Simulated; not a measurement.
The numbers below are computed, except where a source is named.
Cf LXXXI, configuration [Ar].

Level of theory: scalar-relativistic Kohn-Sham, PBE, spin-unpolarised, spherical densities, point nucleus (a radial shooting solver on a logarithmic mesh with Libxc functionals).

Energy parts (eV):
| part | energy |
|---|---|
| total | -673197.88 |
| kinetic | 859390.72 |
| electron-nucleus | -1583508.10 |
| Hartree | 57979.92 |
| exchange-correlation | -7060.42 |

Orbitals (lengths in bohr, moments of r in powers of bohr; <r^-3> diverges for s and p1/2):
orbital  occ.  eigenvalue (eV)  <r^-3>  <1/r>
1s          2        -143139.7       -  139.0
2s          2        -33153.05       -  33.00
2p          6        -28201.05   63570  26.40
3s          2        -12994.29       -  12.80
3p          6        -11585.59   18250  10.96

The highest occupied level is 3p at -11585.6 eV. Summed over all electrons, <r^2> = 0.1799 bohr^2, which gives a Langevin (diamagnetic) susceptibility term of -0.142 x 10^-6 cm^3/mol. For comparison, the ionisation energy in NIST's Atomic Spectra Database is 11300 eV (theoretical). In exact Kohn-Sham theory the highest level is minus the ionisation energy, but local and semilocal functionals leave it too shallow, through self-interaction and a potential that decays too fast; potentials with the right tail come closer. The density falls to 0.001 e/bohr^3 at r = 0.43 bohr.

Beside tabulated values, note that scalar-relativistic runs lack spin-orbit coupling.

Cost: the run behind this took 0.06 s on one thread (processor not recorded).
